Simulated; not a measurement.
Values are calculated unless marked as measured or tabulated.
Species: Pa0.2+. Configuration: [Rn] 5f2 6d0.8 7s2 (fractional occupations, a model configuration). Code: a radial shooting solver on a logarithmic mesh with Libxc functionals. Model: scalar-relativistic Kohn-Sham, PBEsol, spin-unpolarised, spherical densities, point nucleus.

Normalised radial functions P(r) = r R(r), r in bohr:

r,7s,5f,6d
0.001045,0.0222,0.0000,0.0000
0.001438,0.0269,0.0000,0.0000
0.001981,0.0320,0.0000,0.0000
0.002728,0.0371,0.0000,0.0001
0.003757,0.0412,0.0000,0.0002
0.005173,0.0431,0.0000,0.0005
0.007068,0.0406,0.0000,0.0011
0.009733,0.0312,0.0001,0.0024
0.0134,0.0126,0.0003,0.0054
0.01846,-0.0151,0.0009,0.0115
0.02542,-0.0458,0.0027,0.0234
0.03501,-0.0643,0.0077,0.0443
0.04821,-0.0499,0.0206,0.0750
0.06639,0.0072,0.0509,0.1083
0.09143,0.0757,0.1123,0.1202
0.1259,0.0804,0.2137,0.0747
0.1734,-0.0201,0.3347,-0.0399
0.2388,-0.1229,0.3997,-0.1549
0.3288,-0.0563,0.3001,-0.1389
0.4528,0.1335,-0.0100,0.0504
0.6236,0.1530,-0.4299,0.2475
0.8588,-0.0952,-0.7523,0.2149
1.173,-0.2826,-0.8331,-0.0691
1.616,-0.1196,-0.7038,-0.4134
2.225,0.2769,-0.4796,-0.5936
3.064,0.5517,-0.2728,-0.5605
4.22,0.5335,-0.1328,-0.4024
5.811,0.3124,-0.0522,-0.2138
8.003,0.1093,-0.0151,-0.0787
11.02,0.0209,-0.0029,-0.0183

7s: eigenvalue -5.225 eV, 6 radial nodes at r = 0.0157, 0.0643, 0.165, 0.363, 0.774, 1.79 bohr, <r> = 4.03 bohr, 90 % of the charge inside 5.85 bohr. 5f: eigenvalue -3.665 eV, 1 radial node at r = 0.449 bohr, <r> = 1.60 bohr, 90 % of the charge inside 2.66 bohr. 6d: eigenvalue -3.527 eV, 3 radial nodes at r = 0.157, 0.422, 1.10 bohr, <r> = 3.22 bohr, 90 % of the charge inside 5.04 bohr.

Time and hardware: the calculation behind this needed 0.21 s (wall time) on one thread (processor not recorded).
